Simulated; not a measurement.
All-electron atom: Rn11+ in [Xe] 4f13 5d8 (not the ground configuration). All-electron calculation, scalar-relativistic Kohn-Sham, PBEsol, spin-polarised, spherical densities, finite nucleus; open shells are filled with parallel spins first (spin-orbit coupling, left out, can overturn this in heavy ions); Fermi nuclear charge, rms radius 5.6915 fm. Program: a radial shooting solver on a logarithmic mesh with Libxc functionals.

Normalised radial functions P(r) = r R(r), r in bohr:

r,5s down,5p up,5d down
0.0007654,0.0982,0.0026,0.0000
0.001005,0.1185,0.0040,0.0000
0.001319,0.1418,0.0062,0.0000
0.001731,0.1677,0.0096,0.0001
0.002272,0.1954,0.0149,0.0002
0.002982,0.2229,0.0230,0.0003
0.003914,0.2471,0.0354,0.0007
0.005138,0.2626,0.0538,0.0014
0.006744,0.2619,0.0808,0.0029
0.008852,0.2353,0.1190,0.0058
0.01162,0.1722,0.1703,0.0116
0.01525,0.0649,0.2341,0.0228
0.02002,-0.0836,0.3032,0.0436
0.02628,-0.2493,0.3597,0.0801
0.03449,-0.3777,0.3709,0.1397
0.04563,-0.3853,0.2890,0.2301
0.0599,-0.1992,0.0861,0.3384
0.07862,0.1584,-0.2117,0.4325
0.1032,0.5023,-0.4726,0.4432
0.1355,0.5249,-0.4818,0.2868
0.1778,0.0575,-0.1046,-0.0610
0.2334,-0.6049,0.4766,-0.4694
0.3063,-0.7871,0.7531,-0.6539
0.4021,-0.1224,0.3294,-0.3756
0.5278,0.8999,-0.5707,0.2941
0.6927,1.4071,-1.2420,0.9541
0.9093,1.1209,-1.2215,1.1879
1.193,0.5304,-0.7231,0.9274
1.567,0.1449,-0.2577,0.4715
2.056,0.0206,-0.0509,0.1472
2.699,0.0013,-0.0048,0.0247

5s down: eigenvalue -379.00 eV, 4 radial nodes at r = 0.0173, 0.0704, 0.182, 0.416 bohr, <r> = 0.750 bohr, 90 % of the charge inside 1.06 bohr. 5p up: eigenvalue -303.73 eV, 3 radial nodes at r = 0.0652, 0.187, 0.447 bohr, <r> = 0.836 bohr, 90 % of the charge inside 1.19 bohr. 5d down: eigenvalue -213.07 eV, 2 radial nodes at r = 0.171, 0.473 bohr, <r> = 0.972 bohr, 90 % of the charge inside 1.40 bohr.

Run time: the run behind this needed 0.28 s (wall time) on one thread (processor not recorded).
